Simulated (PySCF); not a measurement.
FGaH₂O. Atoms are numbered in the order given.

```xyz
5

Ga    -0.3392     0.0186     0.0000
H     -1.8695     0.1713     0.0000
F      0.7236     1.4307     0.0000
O      0.5462    -1.5258     0.0000
H      1.5038    -1.4184     0.0000
```
Charge 0, spin multiplicity 1.

Geometry optimised at B3LYP-D3(BJ)/def2-TZVP. Other conformers were not sampled.

All values below come from HF/def2-TZVPD in PySCF.

Atomic charges (e):

```tsv
atom	IAO	meta-Löwdin
Ga1	1.29	1.17
H2	-0.18	-0.10
F3	-0.62	-0.61
O4	-0.85	-0.80
H5	0.36	0.34
```
